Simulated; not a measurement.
`C[AsH]C[SiH3]` at its PBE0-D4/def2-TZVP geometry, where that method's forces vanish. Charge 0, multiplicity 1.

```xyz
13

C     1.9016    1.4521   -0.0933
As   -0.0535    1.3217    0.0967
C    -0.1714   -0.6155    0.4705
Si   -1.8449   -1.3331    0.0437
H     2.2983    0.6734   -0.7444
H     2.1554    2.4317   -0.5004
H     2.3513    1.3619    0.8965
H    -0.3326    1.1910   -1.3991
H     0.6109   -1.1496   -0.0752
H     0.0163   -0.7447    1.5401
H    -1.9434   -2.7518    0.4839
H    -2.9272   -0.5579    0.7081
H    -2.0611   -1.2790   -1.4272
```

**Question.** What forces (eV/Å) does ωB97M-V/def2-TZVPP give on these atoms in the Gaussian-basis code of the program? (Estimate.)

**Answer.** The calculation gave: 
```
C1   0.020 -0.007  0.000
As2 -0.002 -0.024 -0.106
C3   0.047 -0.011  0.018
Si4 -0.118 -0.073 -0.028
H5  -0.029  0.066  0.057
H6  -0.006 -0.080  0.034
H7  -0.025  0.006 -0.083
H8   0.020  0.005  0.105
H9  -0.057  0.035  0.044
H10 -0.011 -0.002 -0.079
H11  0.010  0.166 -0.052
H12  0.125 -0.081 -0.075
H13  0.026 -0.001  0.165
```

Wall-clock times of runs on this molecule (13 atoms): PBE0-D4/def2-TZVPP single point, 6 s; B97M-V/def2-TZVPP single point, 12 s; PBE0-D4/def2-TZVP relaxation, 64 s; PBE0-D4/def2-TZVP vibrational analysis, 3.7 min. They ran on 4 threads of virtual AMD Turin. The hosts were shared, and the program was a development build.
